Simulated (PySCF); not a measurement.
# Peak assignment

Atoms are numbered as in `[CH3:1][C:2](=[O:3])/[CH:4]=[C:5](\[CH2:6][CH2:7][F:8])[SiH2:9][OH:10]`. Hydrogens are named by the atom that carries them.

[PySCF 2.14.0 with density-fitted response routines: shielding tensors at PBE0/pcSseg-1 (GIAO); GFN2-xTB geometry; isolated molecule; fast rotation and ring inversion assumed for equivalent nuclei; relativity neglected; a single conformation]

Scale: TMS for $^{13}$C and $^{1}$H (reference shieldings calculated alike).

Q: Assign these signals to the numbered atoms. $^{13}$C{$^{1}$H} NMR (computed): δ 204.3, 175.6, 139.4, 92.1, 38.8, 36.0.

A: 
204.3 → C2, ketone carbonyl carbon: low-lying n→π* states of the double bond to the heteroatom give a large paramagnetic term (-266 ppm)
175.6 → C5, β carbon of a C=C–C=O unit: conjugation with the carbonyl draws π density from the β position
139.4 → C4, α carbon of a C=C–C=O unit: an sp2 carbon of a C=C bond
92.1 → C7, sp3 CH2 bonded to F: deshielded by the electronegative neighbour
38.8 → C6, allylic sp3 CH2: saturated and bonded to C and H only
36.0 → C1, methyl carbon α to a carbonyl: the adjacent C=O deshields it moderately

Q: Assign these signals to the numbered atoms. $^{1}$H NMR (400 MHz, computed): δ 6.84 (s, 1H), 5.06 (s, 2H), 4.97 (m, 2H), 3.29 (m, 2H), 2.40 (s, 3H), 2.22 (br s, 1H).

A: 
6.84 → H(C4), hydrogen on an α carbon of a C=C–C=O unit: a vinylic proton, deshielded by the sp2 carbon and the C=C anisotropy
5.06 → H(Si9), hydrogen on a silicon bonded to C, O
4.97 → H(C7), hydrogen on an sp3 CH2 bonded to F: its carbon carries F, an electronegative neighbour
3.29 → H(C6), hydrogen on an allylic sp3 CH2
2.40 → H(C1), hydrogen on a methyl carbon α to a carbonyl: α to C=O
2.22 → H(O10), hydrogen on an oxygen bonded to Si: exchangeable; this is the value without hydrogen bonding to other molecules

H(Si9) and H(C7) lie closer than the usual error of such a calculation, so a measured spectrum could show them in the other order.

OH and NH positions are those of a molecule without intermolecular hydrogen bonds; in solution they move with solvent, concentration and temperature, and exchange usually removes their couplings. Splittings by $^{19}$F in the carbon and heteronuclear signals aren't shown, as no couplings were computed. Shifts are as computed. Against solution values, carbons near 30 ppm lie about +3 ppm off and those near 130 ppm about +5 ppm. Of 1211 compounds with measured shifts, 218 miss one by over three times the rms of a fit or turn the order of signals round; such compounds aren't used in these exercises. No couplings were computed; multiplicities are counted from neighbouring protons, with m where these are inequivalent, close in shift, in a saturated or five-membered ring or joined by F or P, and br s for small geminal =CH2 splittings.

Run time: the PBE0/pcSseg-1 NMR shielding run behind this (21 atoms in its input) needed 49 s (wall time) on one thread of Arm Neoverse V1, with a peak memory of 1.1 GiB. The host was shared with other jobs.
